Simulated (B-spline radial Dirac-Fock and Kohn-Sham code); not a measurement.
# Binding energies of Cf⁷⁺ at several levels of theory

System: Cf⁷⁺, [Rn] 5f5.

The density-functional columns are spherical, spin-unpolarised Dirac-Kohn-Sham results without Breit or QED terms: −ε is minus the orbital energy of the initial state and ΔSCF the difference of two total energies. The reference in the last column comes from Dirac-Fock (average of configuration) total-energy differences with a finite nucleus, the Breit interaction including its frequency dependence, and self-energy and vacuum-polarisation corrections. All numbers are from a radial atomic solver, in eV; a selection of levels is shown. For the 1s level of heavy atoms much of the gap between ΔSCF and the reference is the Breit and QED part, -921.7 eV here; for other levels the error of the functional can be larger.

| level | PBE −ε | PBE ΔSCF | LDA −ε | LDA ΔSCF | Dirac-Fock |
| --- | --- | --- | --- | --- | --- |
| K | 135214.7 | 136079.6 | 135118.1 | 135979.3 | 135054.2 |
| L1 | 25968.1 | 26138.0 | 25951.7 | 26121.9 | 26140.7 |
| L2 | 25134.5 | 25359.1 | 25126.0 | 25350.7 | 25228.5 |
| L3 | 19869.2 | 20036.1 | 19866.1 | 20033.3 | 20026.9 |
| M1 | 6768.0 | 6821.8 | 6763.6 | 6817.5 | 6891.6 |
| M2 | 6379.3 | 6437.9 | 6377.3 | 6436.0 | 6477.4 |
| M3 | 5146.1 | 5195.3 | 5145.6 | 5194.9 | 5249.2 |
| M4 | 4530.8 | 4590.1 | 4531.1 | 4590.4 | 4608.9 |
| M5 | 4290.3 | 4346.5 | 4290.6 | 4346.9 | 4372.2 |
| N1 | 1866.7 | 1892.1 | 1864.6 | 1890.1 | 1943.3 |
| N2 | 1686.4 | 1712.1 | 1685.5 | 1711.2 | 1752.3 |
| N3 | 1354.5 | 1377.6 | 1353.7 | 1376.8 | 1419.0 |
| N4 | 1068.5 | 1092.0 | 1068.5 | 1091.9 | 1118.0 |
| N5 | 1009.0 | 1031.7 | 1008.9 | 1031.7 | 1058.1 |
| N6 | 632.4 | 656.4 | 632.9 | 656.9 | 660.0 |
| N7 | 616.1 | 639.8 | 616.5 | 640.3 | 644.1 |
| O1 | 508.3 | 522.5 | 508.6 | 522.8 | 541.4 |
| O2 | 434.5 | 448.4 | 435.0 | 448.9 | 461.3 |
| O3 | 349.2 | 362.0 | 349.1 | 361.9 | 376.6 |
| O4 | 239.9 | 252.0 | 240.1 | 252.2 | 255.4 |
| O5 | 226.9 | 238.8 | 227.0 | 238.9 | 242.4 |
| O6,7 | 103.7 | 113.8 | 103.9 | 114.0 | 111.5 |
| P1 | 150.7 | 159.4 | 151.1 | 159.8 | 162.4 |
| P2 | 126.1 | 134.3 | 126.5 | 134.7 | 133.0 |
| P3 | 107.9 | 115.3 | 108.2 | 115.7 | 114.2 |

Question: Order the estimates of the K (1s) level by their distance from the Dirac-Fock value, nearest first.
A. PBE −ε
B. LDA −ε
C. PBE ΔSCF
D. LDA ΔSCF

Answer: B (63.9 eV), A (160.5 eV), D (925.1 eV), C (1025.4 eV).

An eigenvalue near the reference for a deep level is a cancellation of errors: it lacks relaxation, carries self-interaction and omits Breit and QED terms.

Values without a named source are computed, but for edge energies of neutral atoms, which are taken from tables.

One of the runs behind this took 23 s on one thread of Arm Neoverse N1. The host was shared, so the time is rough.
